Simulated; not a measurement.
Reactions of C$_{2}$H$_{5}$ClGe (`C[CH2][Ge][Cl]`).

Program: an electronic-structure code. Geometries: PBE0-D4/def2-TZVP. ΔE: electronic, gas phase. CCSD(T)/CBS adds triple-zeta CCSD(T) − MP2 to the extrapolated MP2 energy (def2 sets, frozen cores). This one scheme is used for every species. For Ge outer-core shells are correlated without core-valence functions, which leaves a few kJ/mol of doubt a bond. Scalar relativity is left out up to krypton. One conformer a species, not always the lowest.

(1) Order these by ΔE at CCSD(T)/CBS, lowest first. (An estimate is asked.)
A. `C[CH2][Ge][Cl]` + `C=CCC` → `C[CH2][Ge][CH2]C` + `C=CCl`
B. `C[CH2][Ge][Cl]` + H₂ → `[CH3][Ge][Cl]` + CH₄
C. `C[CH2][Ge][Cl]` + H₂ → `C[CH2][GeH]` + HCl
D. `C[CH2][Ge][Cl]` + `CB(O)F` → `CCOB(C)F` + `[Cl][GeH]`
E. `C[CH2][Ge][Cl]` + CH₃SH → `C[S][Ge][Cl]` + `CC`
F. `C[CH2][Ge][Cl]` + `C=CC(F)F` → `C[CH2][GeH]` + `C=CC(F)(F)Cl`
G. `C[CH2][Ge][Cl]` + CH₃OH → `C[CH2][Ge][O]C` + HCl
H. `C[CH2][Ge][Cl]` → `[Cl][GeH]` + `C=C`

Largest T1 diagnostic: 0.014, for `C[CH2][Ge][O]C`.

Results:

(1) E (-124.0 kJ/mol), B (-77.0 kJ/mol), G (+34.9 kJ/mol), D (+80.6 kJ/mol), C (+120.1 kJ/mol), H (+145.9 kJ/mol), A (+179.3 kJ/mol), F (+196.0 kJ/mol).

Wall times of runs on species here: PBE0-D4/def2-TZVP vibrational analysis (19 runs), 0.15 s to 3.3 min each. They ran on 2 to 4 threads of various AMD EPYC, Arm Neoverse and Intel Xeon processors (where recorded), plus one NVIDIA H100 GPU for 2 of the runs. Some shared hosts and GPUs; development build.
